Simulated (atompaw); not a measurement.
**PBE PAW (atompaw) dataset for Fr, scalar-relativistic all-electron reference.**

Fr, PAW, made with atompaw 4.2.0.5 (PBE, scalar-relativistic). Core [Rn], reference 6d0 7s0 7p1. Waves: 7s (bound, empty): rc 3.00 bohr; 7s channel at 1.3 Ry: rc 3.00 bohr; 7p (bound): rc 3.00 bohr; 7p channel at 4.1 Ry: rc 3.00 bohr; 6d (bound, empty): rc 3.00 bohr; 6d channel at 0.45 Ry: rc 3.00 bohr. Local part: troulliermartins scheme with l = 3 at 0 Ry, radius 2.55 bohr. Core correction: smooth core density matched at 2.85 bohr. Augmentation charge: besselshape compensation charge, radius 2.20 bohr; PAW radius 3.00 bohr; waves and projectors: custom polynom2 7 10 vanderbiltortho.

All-electron outer shells of the reference configuration (PBE, scalar-relativistic, ld1.x):

```
shell  level (eV)  outermost node (bohr)  outermost maximum (bohr)
   6s      -29.94                   0.88                      1.58
   6p      -13.64                   1.01                      1.93
   7s       -2.93                   2.11                      4.41
   7p       -1.27                   2.77                      7.09
   6d       -1.01                   1.28                      3.70
```

Problem. Estimate the cutoffs (Ry, on a coarse ladder) from which the occupation-weighted sum of valence levels, in a spherical-Bessel basis at the reference potential, stays within 10 and 1 mRy of its value at 400 Ry.

Solution. 6 Ry and 8 Ry.

Problem. What does a ghost test show?

Solution. Ghost states, extra bound levels that the all-electron valence spectrum of the same l lacks: s at -52.1 eV, p at -15.3 eV, s at -14.4 eV. A true bound ghost makes a file unfit for plane-wave use.

Problem. Is the overlap operator S = 1 + Σ q|β⟩⟨β| positive definite (Bessel basis up to 400 Ry)?

Solution. Yes: its lowest eigenvalue is 0.41 (s channel).

Time and hardware: the atompaw run behind this took 88 s on one thread (processor not recorded).
